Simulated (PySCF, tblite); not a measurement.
Isomers of C5H10Cl2Si. Method: GFN2-xTB as coded in tblite; computed harmonic values from a numerical Hessian at the method's own geometry, unscaled. This tight-binding method is rough: wavenumbers can miss measured ones by several per cent, in bad cases by 10 to 20. Modes of hydrogen on silicon can be 10 to 20 % off. One conformer each.

Electronic energies: PBE0/pcSseg-1 single points on the GFN2-xTB geometries (PySCF, gas phase).

```tsv
SMILES	electronic energy, lowest = 0 (kJ/mol)
C=CCC[SiH2]C(Cl)Cl	20.9
ClC[SiH2]CC1(Cl)CC1	4.2
C[C@@H]1[SiH2]C[C@@H]1C(Cl)Cl	8.3
C=C[SiH2][C@](C)(Cl)CCl	0.0
C[C@@H](Cl)[C@H](Cl)[C@H]1C[SiH2]1	29.2
```

Problem. How do GFN2-xTB zero-point energies change the relative energies?

Solution. 
```csv
SMILES,ZPE (kJ/mol),of it from modes above 1550 cm⁻¹,electronic (kJ/mol),"with ZPE, lowest = 0 (kJ/mol)",lowest mode (cm⁻¹),rings
C=C[SiH2][C@](C)(Cl)CCl,345.4,182.1,0.0,0.0,34,0
ClC[SiH2]CC1(Cl)CC1,349.9,172.9,4.2,8.6,23,1
C[C@@H]1[SiH2]C[C@@H]1C(Cl)Cl,354.4,170.5,8.3,17.4,79,1
C=CCC[SiH2]C(Cl)Cl,345.6,181.6,20.9,21.1,32,0
C[C@@H](Cl)[C@H](Cl)[C@H]1C[SiH2]1,351.5,173.2,29.2,35.2,50,1
```

The zero-point energies span 9.0 kJ/mol, from `C=C[SiH2][C@](C)(Cl)CCl` to `C[C@@H]1[SiH2]C[C@@H]1C(Cl)Cl`. The order is unchanged.

Problem. And how do the electronic energies of GFN2-xTB itself compare?

Solution. `C=C[SiH2][C@](C)(Cl)CCl` 48.1; `ClC[SiH2]CC1(Cl)CC1` 18.9; `C[C@@H]1[SiH2]C[C@@H]1C(Cl)Cl` 0.0; `C=CCC[SiH2]C(Cl)Cl` 66.9; `C[C@@H](Cl)[C@H](Cl)[C@H]1C[SiH2]1` 49.4 kJ/mol, lowest = 0. Against the energies above, taken from the same isomer `C=C[SiH2][C@](C)(Cl)CCl`, the largest difference is 56.4 kJ/mol.

Problem. What do entropy and thermal enthalpy add at 298.15 K and 1 bar (rigid rotor, harmonic oscillator, one conformer each)?

Solution. 
```csv
SMILES,point group,symmetry number,S (J/(mol K)),H − H(0) (kJ/mol),ZPE + H − H(0) − TS (kJ/mol)
C=C[SiH2][C@](C)(Cl)CCl,C1,1,451.1,32.76,243.7
C[C@@H]1[SiH2]C[C@@H]1C(Cl)Cl,C1,1,405.3,28.24,261.8
C=CCC[SiH2]C(Cl)Cl,C1,1,463.6,32.67,240.0
C[C@@H](Cl)[C@H](Cl)[C@H]1C[SiH2]1,C1,1,422.9,29.93,255.3
```

Not tabulated: `ClC[SiH2]CC1(Cl)CC1` (lowest mode only 23 cm⁻¹).

Wall-clock times with 18 atoms in the input: PBE0/pcSseg-1 NMR shielding in PySCF (5 runs), 36 s to 2.1 min each. They ran on one thread of various Arm Neoverse and Intel Xeon processors. Each time covers all that its run computed. The hosts were shared with other jobs, which can slow a run.
